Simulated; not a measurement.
All-electron atom: neutral lutetium in [Xe] 4f14 5d2 6s1 (not the ground configuration).

All-electron calculation, scalar-relativistic Kohn-Sham, PBE, spin-unpolarised, spherical densities, finite nucleus; Fermi nuclear charge, rms radius 5.37 fm. Program: a radial shooting solver on a logarithmic mesh with Libxc functionals.

Energy parts (Ry):
part                       energy
total                 -29122.7206
kinetic                31812.3308
electron-nucleus      -71762.9016
Hartree                11428.1604
exchange-correlation    -600.3103

Orbitals (lengths in bohr, moments of r in powers of bohr; <r^-3> diverges for s and p1/2; r(max) is where P^2 peaks):
orbital  occ.  eigenvalue (Ry)   r(max)      <r>  <r^-3>
1s          2        -4646.927  0.01214  0.01932       -
2s          2        -791.0042  0.06931  0.08184       -
2p          6        -695.9961  0.05660  0.07292   16860
3s          2        -179.2106   0.1957   0.2126       -
3p          6        -150.6876   0.1931   0.2123    3698
3d         10        -116.4109   0.1574   0.1925   483.5
4s          2        -35.62042   0.4461   0.4780       -
4p          6        -26.25873   0.4671   0.5078   843.0
4d         10        -14.03761   0.4808   0.5474   93.11
4f         14         -0.63835   0.4686   0.7261   13.88
5s          2         -4.41305    1.043    1.173       -
5p          6         -2.26076    1.197    1.400   105.0
5d          2         -0.09894    1.893    3.196   2.643
6s          1         -0.32583    3.105    3.729       -

The highest occupied level is 5d at -1.346 eV. The electron density at the nucleus is 1.177e+06 e/bohr^3 (large components only). Summed over all electrons, <r^2> = 75.98 bohr^2, which gives a Langevin (diamagnetic) susceptibility term of -60.2 x 10^-6 cm^3/mol.

Timing: the run behind this took 0.14 s (wall time) on one thread (processor not recorded).
